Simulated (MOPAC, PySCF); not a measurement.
[W(=O)2(OCH3)2], neutral singlet in the gas phase. 

Cartesian coordinates (Å):
```xyz
13

W     -0.1872    -0.2812    -0.1796
O      0.8888     0.4737    -1.3100
O      0.2943     0.2919     1.3841
O      0.0022    -2.1557    -0.2636
C      0.9969    -3.1532    -0.1103
H      1.8138    -3.0115    -0.8511
H      0.5292    -4.1458    -0.2769
H      1.4272    -3.1258     0.9145
O     -1.9698     0.2206    -0.5387
C     -2.7871     1.3734    -0.6381
H     -2.4068     2.0596    -1.4259
H     -2.8211     1.9170     0.3312
H     -3.8158     1.0551    -0.9073
```
Charge 0, spin multiplicity 1.

All levels are single points at this geometry (BP86-D3(BJ)/def2-SVP); Pople sets use spherical d functions. Orbital energies aren't observables, and empty levels follow the basis.

| level | HOMO (eV) | LUMO (eV) | gap (eV) | dipole (D) | vertical IE, Delta-SCF (eV) |
|---|---|---|---|---|---|
| B3LYP-D3(BJ)/def2-TZVP in PySCF | -8.22 | -1.79 | 6.43 | 3.07 | – |
| PBE-D3(BJ)/def2-TZVP in PySCF | -6.90 | -2.29 | 4.61 | 2.96 | – |
| TPSSh-D3(BJ)/def2-TZVP in PySCF | -7.59 | -1.91 | 5.67 | 3.05 | – |
| B3LYP/6-311+G** (LANL2DZ on W) in PySCF | -8.39 | -2.26 | 6.13 | 2.87 | – |
| B3LYP/6-31G* (LANL2DZ on W) in PySCF | -8.04 | -1.85 | 6.19 | 2.83 | 10.72 |
| B3LYP/LANL2DZ in PySCF | -8.30 | -2.17 | 6.13 | 2.88 | – |
| BP86/6-31G* (LANL2DZ on W) in PySCF | -6.83 | -2.41 | 4.42 | 2.77 | – |
| M06-2X/6-31G* (LANL2DZ on W) in PySCF | -9.95 | -0.85 | 9.11 | 2.78 | – |
| PBE/6-31G* (LANL2DZ on W) in PySCF | -6.71 | -2.28 | 4.43 | 2.75 | 9.68 |
| SVWN5/6-31G* (LANL2DZ on W) in PySCF | -6.90 | -2.48 | 4.42 | 2.82 | – |
| HF/6-31G* (LANL2DZ on W) in PySCF | -12.42 | 1.54 | 13.95 | 3.17 | – |
| PM6 in MOPAC | -9.42 | 0.47 | 9.89 | 3.27 | – |
| PM7 in MOPAC | -11.61 | -0.86 | 10.75 | 3.63 | – |
